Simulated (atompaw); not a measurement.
**Cutoff test, vanadium, PAW (atompaw)**

V, PAW, made with atompaw 4.2.0.5 (LDA (PW92), scalar-relativistic). Core [Ne], reference 3s2 3p6 3d3 4s0 4p0 (charge +2). Waves: 3s (bound): rc 1.05 bohr; 4s (bound, empty): rc 2.10 bohr; 3p (bound): rc 1.05 bohr; 4p (bound, empty): rc 2.10 bohr; 3d (bound): rc 1.80 bohr; 3d channel at 1.8 Ry: rc 2.10 bohr. Local part: ultrasoft scheme with l = 3 at -0.5 Ry, radius 1.95 bohr. Core correction: smooth core density matched at 1.30 bohr. Augmentation charge: sinc compensation charge, radius 1.80 bohr; PAW radius 2.10 bohr; waves and projectors: custom polynom vanderbiltortho.

The pseudo-atom Hamiltonian at the reference potential is diagonalised in spherical Bessel functions j_l(qr) that vanish at 20 bohr, with q² up to the cutoff. All-electron valence levels (Ry): 3s -6.3542, 4s -1.3145, 3p -4.4522, 4p -0.9506, 3d -1.5866.

Q: How do the lowest levels (Ry) of each channel move with the cutoff, and are there ghosts?

A:

| cutoff (Ry) | s #1 | s #2 | p #1 | p #2 | p #3 | d #1 | f #1 | Σ f·Δε (mRy) |
| --- | --- | --- | --- | --- | --- | --- | --- | --- |
| 8 | -5.9071 | -1.3018 | -0.9572 | -0.4002 | -0.2175 | -0.5646 | -0.2777 | 24930.2 |
| 15 | -6.3020 | -1.3142 | -2.6589 | -0.9501 | -0.3999 | -1.2435 | -0.2780 | 11893.8 |
| 21 | -6.3124 | -1.3143 | -3.9650 | -0.9504 | -0.4001 | -1.5610 | -0.2780 | 3084.0 |
| 35 | -6.3368 | -1.3144 | -4.4274 | -0.9506 | -0.4003 | -1.5851 | -0.2780 | 187.9 |
| 50 | -6.3526 | -1.3145 | -4.4511 | -0.9506 | -0.4003 | -1.5864 | -0.2780 | 10.3 |
| 70 | -6.3538 | -1.3145 | -4.4518 | -0.9506 | -0.4003 | -1.5865 | -0.2780 | 3.3 |
| 90 | -6.3540 | -1.3145 | -4.4521 | -0.9506 | -0.4003 | -1.5866 | -0.2780 | 1.2 |
| 120 | -6.3542 | -1.3145 | -4.4522 | -0.9506 | -0.4003 | -1.5866 | -0.2780 | 0.1 |
| 400 | -6.3542 | -1.3145 | -4.4522 | -0.9506 | -0.4003 | -1.5866 | -0.2780 | 0.0 |

Result: no extra level below or beside the all-electron valence levels (s, p, d, f tested); 10 mRy is reached at 55 Ry and 1 mRy at 100 Ry.

Time and hardware: the atompaw run behind this took 1.5 s of wall time on one thread (processor not recorded).
